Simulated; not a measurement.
Reaction (formal exchange of groups at the Al–F bond): `[F][Al]1[CH2][SiH2]1` + `C[SiH3]` → `C[SiH2][Al]1[CH2][SiH2]1` + H–F

Isolated molecules relaxed with PBE0-D4/def2-TZVP; ΔE leaves out vibrations. CCSD(T)/CBS is the MP2 limit (def2-TZVPP, def2-QZVPP) plus CCSD(T) − MP2 in def2-TZVPP, frozen cores. This one scheme is used for every species. Functionals use def2-TZVPP. Each species was taken in one conformer, which may not be the lowest.

```
                   species  PBE energy (Eh)
    `[F][Al]1[CH2][SiH2]1`       -671.94014
                 `C[SiH3]`       -331.00861
`C[SiH2][Al]1[CH2][SiH2]1`       -902.49844
                       H–F       -100.39340
```

Q: Work out ΔE.

A: ΔE = (-902.49844) + (-100.39340) − (-671.94014) − (-331.00861) = 0.05691 Eh = +1.55 eV. CCSD(T)/CBS gives +1.70 eV.

Largest T1 diagnostic among the species: 0.014.

The D4 term adds −0.08 eV with B3LYP and −0.05 eV with PBE0; it sums over pairs of atoms, weighted by their polarisabilities, and B3LYP, whose exchange is more repulsive, gets the larger term. In def2-TZVPP, CCSD(T) changes the Hartree–Fock value by −0.26 eV (the triples alone add −0.04 eV) and MP2 changes it by −0.18 eV.

B3LYP here is the variant with VWN-RPA as its local correlation; programs differ in this.

Wall-clock times of runs on species here (2 to 14 atoms): CCSD(T)/def2-QZVPP single point, 0.75 s on 2 threads; MP2/def2-QZVPP single point (2 runs), 11 to 49 s each on 2 to 4 threads. They ran on Arm Neoverse V1 or Intel Xeon 6975P-C (where recorded). Some hosts were shared with other jobs. The program was a development build.
